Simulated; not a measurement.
Calculated with an electronic-structure code (gas phase, PBE0-D4/def2-TZVP geometries, no zero-point term in ΔE). CCSD(T)/CBS is the MP2 limit (def2-TZVPP, def2-QZVPP) plus CCSD(T) − MP2 in def2-TZVPP, frozen cores. DFT in def2-TZVPP. B3LYP here is the variant with VWN-RPA as its local correlation; programs differ in this. HSE06 is defined as in plane-wave codes.

`FC1=C([SiH3])N1` → `FC1=C[SiH2]N1`  (isomerisation)

`FC1=C([SiH3])N1`:

```xyz
9

F     2.574   -1.116   -0.185
C     1.536   -0.417    0.151
C     0.287   -0.186   -0.001
Si   -1.403    0.122   -0.604
N     1.350    0.665    0.987
H    -1.680   -0.859   -1.682
H    -2.371   -0.059    0.506
H    -1.510    1.510   -1.121
H     1.218    0.338    1.949
```

`FC1=C[SiH2]N1`:

Cartesian coordinates in Å:
```
F -1.831 0.330 1.449
C -0.793 0.239 0.635
C -0.425 1.048 -0.377
Si 0.910 -0.177 -0.643
N 0.109 -0.800 0.833
H -0.829 2.003 -0.661
H 0.798 -1.112 -1.789
H 2.330 0.193 -0.435
H -0.270 -1.724 0.988
```

| level | ΔE (kJ/mol) | difference from CCSD(T)/CBS |
| --- | --- | --- |
| LDA (SPW92) | -306.9 | -10.2 |
| PBE-D4 | -281.5 | 15.2 |
| revPBE-D4 | -276.6 | 20.1 |
| BLYP-D4 | -268.8 | 27.9 |
| r2SCAN-D4 | -296.0 | 0.7 |
| B97M-V | -294.5 | 2.2 |
| PBE0-D4 | -300.8 | -4.1 |
| B3LYP-D4 | -286.9 | 9.8 |
| r2SCANh-D4 | -301.4 | -4.7 |
| r2SCAN0-D4 | -309.5 | -12.8 |
| HSE06-D4 | -300.6 | -3.9 |
| BHLYP-D4 | -307.8 | -11.1 |
| CAM-B3LYP-D4 | -298.7 | -2.0 |
| ωB97X-V | -299.8 | -3.1 |
| ωB97M-V | -301.6 | -4.9 |
| B2PLYP | -289.7 | 7.0 |
| PBE-QIDH | -310.7 | -14.0 |
| PBE | -279.6 | 17.1 |
| revPBE | -269.3 | 27.4 |
| BLYP | -264.0 | 32.7 |
| r2SCAN | -295.7 | 1.0 |
| PBE0 | -299.4 | -2.7 |
| r2SCANh | -301.2 | -4.5 |
| r2SCAN0 | -309.2 | -12.5 |
| HSE06 | -299.3 | -2.6 |
| BHLYP | -305.6 | -8.9 |
| CAM-B3LYP | -297.4 | -0.7 |
| LC-ωPBE | -308.7 | -12.0 |
| HF/def2-SVP | -306.1 | -9.4 |
| MP2/def2-SVP | -285.5 | 11.2 |
| CCSD/def2-SVP | -283.3 | 13.4 |
| HF/def2-TZVPP | -311.3 | -14.6 |
| MP2/def2-TZVPP | -298.9 | -2.2 |
| SCS-MP2/def2-TZVPP | -291.7 | 5.0 |
| CCSD(T)/def2-TZVPP | -292.1 | 4.6 |
| HF/def2-QZVPP | -311.9 | -15.2 |
| MP2/def2-QZVPP | -301.7 | -5.0 |
| SCS-MP2/def2-QZVPP | -294.4 | 2.3 |
| MP2/CBS(def2) | -303.4 | -6.7 |
| CCSD/CBS(def2) | -302.5 | -5.8 |
| CCSD(T)/CBS | -296.7 | 0 |

(1) What do rigid-rotor, harmonic-oscillator terms from PBE0-D4/def2-TZVP frequencies (298.15 K, 1 bar) make of the CCSD(T)/CBS value? (Estimate.)

Largest T1 diagnostic among the species: 0.014.

## Answers

(1) The calculation gave: ΔZPE = +12.5 kJ/mol, ΔH = -287.7 kJ/mol, ΔS = -31 J/(mol·K), ΔG = -278.4 kJ/mol.

At CCSD(T), def2-SVP lies +19.6 kJ/mol from the extrapolated value and def2-TZVPP +4.6 kJ/mol. From BLYP to BHLYP (50 % exact exchange), in def2-TZVPP and without D4, ΔE moves by −41.5 kJ/mol.

CCSD(T)/CBS has its own doubt, a few kJ/mol and more with outer-core shells, so smaller differences from it don't rank the levels.

Wall times of runs on species here (9 atoms): revPBE-D4/def2-TZVPP single point (2 runs), 2.8 to 2.9 s each; PBE0-D4/def2-TZVPP single point (2 runs), 3.7 s each; CCSD(T)/def2-SVP single point (2 runs), 4.9 to 6 s each; r2SCAN-D4/def2-TZVPP single point (2 runs), 7 s each; wB97M-V/def2-TZVPP single point (2 runs), 15 to 17 s each; PBE0-D4/def2-TZVP vibrational analysis (2 runs), 3 min each. They ran on 2 threads of Arm Neoverse V1. The hosts were shared, and the program was a development build.
